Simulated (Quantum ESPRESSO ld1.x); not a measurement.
Values are calculated unless marked as measured or tabulated.
Species: Np LXI. Configuration: [Ar] 3d10 4s2 4p3 (the NIST ground configuration). Level of theory: Dirac Kohn-Sham, LDA (Slater exchange, Perdew-Zunger correlation), spin-unpolarised, spherical densities, point nucleus; open shells are shared between the two j in proportion to 2j + 1 (ld1.x of Quantum ESPRESSO 7.5).

Unscreened Slater integrals over Kohn-Sham orbitals (cm^-1). Large and small components are both included.

integral,value
"F0(4p3/2,4p3/2)",650840
"F2(4p3/2,4p3/2)",334180
"F0(4p3/2,4p1/2)",677250
"G2(4p3/2,4p1/2)",327670
"F0(4p3/2,4s1/2)",671060
"G1(4p3/2,4s1/2)",438420
"F0(4p3/2,3d5/2)",823730
"F2(4p3/2,3d5/2)",243390
"G1(4p3/2,3d5/2)",77482
"G3(4p3/2,3d5/2)",79297
"F0(4p3/2,3d3/2)",830200
"F2(4p3/2,3d3/2)",237650
"G1(4p3/2,3d3/2)",77242
"G3(4p3/2,3d3/2)",77319
"F0(4p1/2,4p1/2)",709410
"F0(4p1/2,4s1/2)",701510
"G1(4p1/2,4s1/2)",460680
"F0(4p1/2,3d5/2)",882320
"G3(4p1/2,3d5/2)",90630
"F0(4p1/2,3d3/2)",889790
"G1(4p1/2,3d3/2)",88910
"F0(4s1/2,4s1/2)",694680
"F0(4s1/2,3d5/2)",864370
"G2(4s1/2,3d5/2)",86027
"F0(4s1/2,3d3/2)",871040
"G2(4s1/2,3d3/2)",84185
"F0(3d5/2,3d5/2)",1473200
"F2(3d5/2,3d5/2)",758440
"F4(3d5/2,3d5/2)",489830
"F0(3d5/2,3d3/2)",1501200
"F2(3d5/2,3d3/2)",766690
"G2(3d5/2,3d3/2)",742980
"G4(3d5/2,3d3/2)",479480
"F0(3d3/2,3d3/2)",1531500
"F2(3d3/2,3d3/2)",777710

Cost: the calculation behind this took 0.86 s on one thread (processor not recorded).
